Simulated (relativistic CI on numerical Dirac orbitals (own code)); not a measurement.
Method of calculation: Dirac-Coulomb-Breit CI, separate exchange-only KLI orbitals for each configuration, model QED (radiative potential, 1s self-energy scaled to tabulated hydrogen-like ionisation energies up to Z = 110 and extrapolated), unscaled Slater integrals (own radial code, finite nucleus).

Configurations in the expansion (outside the closed core [Xe] 4f14 5d10): 5f¹⁴6s²6p⁶6d², 5f¹⁴6s²6p⁶6d7s, 5f¹⁴6s²6p⁶7s², 5f¹⁴6s²6p⁶6d6f, 5f¹⁴6s²6p⁵6d³, 5f¹⁴6s²6p⁶6d7p, 5f¹⁴6s²6p⁶6f², 5f¹⁴6s²6p⁶7s7p, 5f¹⁴6s²6p⁶6f7s, 5f¹⁴6s²6p⁶5g², 5f¹⁴6s²6p⁶6d6g, 5f¹⁴6s²6p⁶5g7s, 5f¹⁴6s²6p⁶6d5g, 5f¹⁴6s²6p⁶7p², 5f¹⁴6s²6p⁶6d7d, 5f¹⁴6s²6p⁵6d²6f, 5f¹⁴6s²6p⁶6f7p, 5f¹⁴6s²6p⁶6d8s, 5f¹⁴6s²6p⁶5g7p, 5f¹⁴6s6p⁶6d³, 5f¹⁴6s²6p⁶5g6f, 5f¹⁴6s²6p⁶6g², 5f¹⁴6s²6p⁶6g7s, 5f¹⁴6s²6p⁵6d²7s, 5f¹³6s²6p⁶6d³, 5f¹³6s²6p⁶6d²5g, 5f¹⁴6s²6p⁶6d8p, 5f¹⁴6s²6p⁶6d7f, 5f¹⁴6s²6p⁵6d²6g, 5f¹⁴6s²6p⁶6g7p. Double excitations out of closed p, d and f shells are left out; levels of such configurations are missing from the list, as are those of other unlisted configurations, and high levels can miss mixing partners. These lack a partner that the ground configuration has and come out too high: 5f¹⁴6s²6p⁵6d²6f, 5f¹⁴6s²6p⁵6d²7s, 5f¹³6s²6p⁶6d²5g, 5f¹⁴6s²6p⁵6d²6g.

At this charge energies of transitions that change n are usually good to better than 1 %, and those within a shell (Δn = 0) to a few per cent. Terms inside the open d or f shell come out 10 to 20 % too wide with unscaled integrals. Levels and lines within the n = 5 or 6 shells can be off by up to 10 % or somewhat more, and those that change n by about 2 %, since core polarisation is missing.

Outline of the computed level scheme of Mc XIV. Lowest level of each configuration: 5f¹⁴6s²6p⁶6d² ³F2 at 0.0000 eV; 5f¹⁴6s²6p⁶6d7s ³D1 at 31.3268 eV; 5f¹⁴6s²6p⁶6d7p ³F°2 at 48.2250 eV; 5f¹⁴6s²6p⁵6d³ ³D°2 at 58.2226 eV; 5f¹⁴6s²6p⁶7s² ¹S0 at 63.3556 eV; 5f¹⁴6s²6p⁶6d6f ³F°2 at 68.3843 eV.

Some strong electric-dipole decays among the lowest 45 levels: 5f¹⁴6s²6p⁶6d7p ³D°2 → 5f¹⁴6s²6p⁶6d² ³F3 (3.8e+10 s⁻¹); 5f¹⁴6s²6p⁶6d7p ³D°1 → 5f¹⁴6s²6p⁶6d² ³F2 (3.6e+10 s⁻¹); 5f¹⁴6s²6p⁶6d7p ³F°3 → 5f¹⁴6s²6p⁶6d² ¹G4 (3.5e+10 s⁻¹); 5f¹⁴6s²6p⁶6d7p ³P°1 → 5f¹⁴6s²6p⁶6d² ³P2 (3.0e+10 s⁻¹); 5f¹⁴6s²6p⁶6d7p ³F°3 → 5f¹⁴6s²6p⁶6d7s ³D2 (2.3e+10 s⁻¹); 5f¹⁴6s²6p⁶6d7p ³F°2 → 5f¹⁴6s²6p⁶6d² ³F2 (2.3e+10 s⁻¹); 5f¹⁴6s²6p⁶6d7p ³F°3 → 5f¹⁴6s²6p⁶6d² ¹G4 (2.3e+10 s⁻¹); 5f¹⁴6s²6p⁶6d7p ³D°2 → 5f¹⁴6s²6p⁶6d² ³P2 (1.9e+10 s⁻¹).

LS names give the leading component of a level, which can be under half, so a name can repeat, a term be missing and a line seem to break the LS rules.

The run behind this took 6.4 s on one thread of Intel Xeon 6975P-C (Granite Rapids). The host was shared, so the time is rough.
